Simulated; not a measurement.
```yaml
crystal:
  periodic: [false, false, false]
  atoms:
    - {symbol: C, position_ang: [0.692917, -2.468569, 0.162201]}
    - {symbol: O, position_ang: [-0.527544, -1.557020, 0.376899]}
    - {symbol: Au, position_ang: [-0.403318, 0.312989, 0.184951]}
    - {symbol: P, position_ang: [-0.759887, 2.346373, 0.202782]}
    - {symbol: F, position_ang: [-1.718732, 2.891965, -0.482081]}
    - {symbol: F, position_ang: [-0.350004, 3.432582, 0.814675]}
    - {symbol: F, position_ang: [0.399205, 3.096534, -1.250443]}
    - {symbol: H, position_ang: [0.296978, -2.726140, -1.059378]}
    - {symbol: H, position_ang: [1.614291, -1.947019, 0.298189]}
    - {symbol: H, position_ang: [0.302016, -3.474601, 0.622350]}
basis:
  gaussian: {orbitals: def2-mTZVPP}
hamiltonian: {xc: {name: PBE-QIDH}}
scf: {lower_state_search: light}
output: {forces: true}
```

```sh
$ dft run in.yaml --threads 4 --pin off --events-out ev --progress --plain --max-ram 11315MiB
```

Shortened log:

```
Functional definition: PBE-QIDH
1846 factors; integrals over basis functions are off by at most 1.1e-3 eV
mean field evaluation 1: about -24215.5850 eV, gradient 6.7e1 eV
mean field evaluation 2: about -24215.6525 eV, gradient 6.7e1 eV
mean field evaluation 4: about -24223.0941 eV, gradient 1.8e1 eV
mean field evaluation 8: about -24223.6663 eV, gradient 1.4e0 eV
mean field evaluation 16: about -24223.6710 eV, gradient 3.1e-3 eV
mean field -24223.67097911 eV, -890.2034890884 hartree, gradient 3.9e-6 eV, S^2 0.000000; 0 other end points of the search recorded, 0 dependent functions left out
10 core orbitals not correlated: weight in the atoms' cores, before any rotation towards them, 1.000 or more for the frozen orbitals, at most 0.000 for the correlated occupied ones
reference -24223.67099328 eV, -890.2034896090 hartree; 29, 29 occupied and 154, 154 virtual orbitals, 1846 factors
second order -41.86815258 eV of doubles, -0.00000000 eV of singles
Total energy: -24237.62704414 eV, -890.7163650184 hartree
Atom 0 at     0.692917    -2.468569     0.162201 Å, force    -7.248329    -1.687584    -4.247129 eV/Å
Atom 1 at    -0.527544    -1.557020     0.376899 Å, force     2.385065    -2.628952     0.379982 eV/Å
Atom 2 at    -0.403318     0.312989     0.184951 Å, force    -0.648686    -0.398971     1.674468 eV/Å
Atom 3 at    -0.759887     2.346373     0.202782 Å, force    13.387611   -18.261573    -4.369495 eV/Å
Atom 4 at    -1.718732     2.891965    -0.482081 Å, force   -18.828904     7.435548   -11.422099 eV/Å
Atom 5 at    -0.350004     3.432582     0.814675 Å, force     6.767165    15.240785    12.676286 eV/Å
Atom 6 at     0.399205     3.096534    -1.250443 Å, force    -1.092606    -2.002194     1.794754 eV/Å
Atom 7 at     0.296978    -2.726140    -1.059378 Å, force     2.713159     0.595109     3.326174 eV/Å
Atom 8 at     1.614291    -1.947019     0.298189 Å, force     0.584354    -0.511037     0.266850 eV/Å
Atom 9 at     0.302016    -3.474601     0.622350 Å, force     1.981171     2.218870    -0.079791 eV/Å
Dipole moment:    -0.325131     0.075125     0.621442 e Å
```

Hardware: 4 threads of an Arm Neoverse V2 on a shared host. Wall time 17 s, peak host memory 0.74 GiB.
